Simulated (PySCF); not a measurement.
C3H9In, singlet, geometry from GFN2-xTB (such geometries of metal compounds can be far from the true shape) (all electrons, no relativity).

PySCF was given this input:
```python
from pyscf import gto, scf

mol = gto.M(
    atom='''
In   -0.00027071    0.00058834   -0.00069908
C    -1.54741402   -1.60362658   -0.25516667
H    -1.47645898   -2.03150186   -1.25510468
H    -2.54532539   -1.18425536   -0.13021367
H    -1.39904443   -2.39480853    0.47847392
C    -0.16211960    1.91699700   -1.15548571
H     0.80256149    2.17280153   -1.59247574
H    -0.46352417    2.72452625   -0.48838330
H    -0.90066120    1.82322629   -1.95032013
C     1.71103614   -0.31596421    1.41393740
H     2.33646867    0.57422770    1.46297261
H     2.31750483   -1.15712290    1.07865522
H     1.33272866   -0.54035921    2.41094086
''',
    basis='sto-3g',
    verbose=4,
)

mf = scf.RHF(mol)
mf.kernel()
```

### Question
What Mulliken (on the basis functions themselves) charges in atom order does HF/STO-3G (PySCF) give?

### Answer
In1 0.80, C2 -0.35, H3 0.03, H4 0.03, H5 0.03, C6 -0.35, H7 0.03, H8 0.03, H9 0.03, C10 -0.35, H11 0.03, H12 0.03, H13 0.03

### Question
Give the HOMO energy at the level HF/STO-3G.

### Answer
-7.61 eV

### Question
What dipole moment does HF/STO-3G give?

### Answer
0.01 D

### Question
Give the total energy at the level HF/STO-3G.

### Answer
-5800.348433 Ha

### Question
Predict the nuclear repulsion energy from HF/STO-3G.

### Answer
351.0824 Eh

### Question
Predict the HOMO-LUMO gap from HF/STO-3G.

### Answer
13.71 eV
